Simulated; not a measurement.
Reactions of C₂H₉AlOSi (`[CH3][AlH][O][SiH2]C`).

Isolated molecules relaxed with PBE0-D4/def2-TZVP; ΔE leaves out vibrations. CCSD(T)/CBS adds triple-zeta CCSD(T) − MP2 to the extrapolated MP2 energy (def2 sets, frozen cores). This one scheme is used for every species. DFT in def2-TZVPP. For Br, Ga outer-core shells are correlated without core-valence functions, which leaves a few kJ/mol of doubt a bond. Scalar relativity is left out up to krypton. One conformer a species, not always the lowest.

```csv
reaction,PBE0-D4 (kcal/mol),CCSD(T)/CBS(def2) (kcal/mol)
`[CH3][AlH][O][SiH2]C` → `[CH3][AlH][OH]` + `C[SiH]`,83.9,83.4
`[CH3][AlH][O][SiH2]C` + H₂S → `[CH3][AlH][SH]` + `C[SiH2]O`,8.3,10.4
`[CH3][AlH][O][SiH2]C` → `C[SiH2][Al]([CH3])[OH]`,23.5,27.5
`[CH3][AlH][O][SiH2]C` + `BC(=C)Br` → `C=[C](Br)[AlH][CH3]` + `BO[SiH2]C`,7.4,8.2
`[CH3][AlH][O][SiH2]C` + H₂O → `[CH3][AlH][O][SiH2]O` + CH₄,-25.4,-26.6
`[CH3][AlH][O][SiH2]C` + SiH₄ → `[CH3][AlH][O][SiH2][SiH3]` + CH₄,-1.3,1.1
`[CH3][AlH][O][SiH2]C` + H₂ → `[CH3][AlH][O][SiH3]` + CH₄,-4.8,-4.7
`[CH3][AlH][O][SiH2]C` + `[GaH3]` → `[CH3][AlH][O][SiH2][GaH2]` + CH₄,-3.6,-2.3
`[CH3][AlH][O][SiH2]C` → `[CH3][AlH][O]C[SiH3]`,53.1,56.0
`[CH3][AlH][O][SiH2]C` + `NBO` → `[CH3][AlH][O]BN` + `C[SiH2]O`,5.4,5.4
```

Largest T1 diagnostic: 0.013, for `[GaH3]`.

Wall times of runs on species here: PBE0-D4/def2-TZVP vibrational analysis (17 runs), 0.15 s to 4.7 min each. They ran on 2 to 4 threads of various AMD EPYC, Arm Neoverse and Intel Xeon processors (where recorded), plus one NVIDIA H100 GPU for one of the runs. Some shared hosts and GPUs; development build.
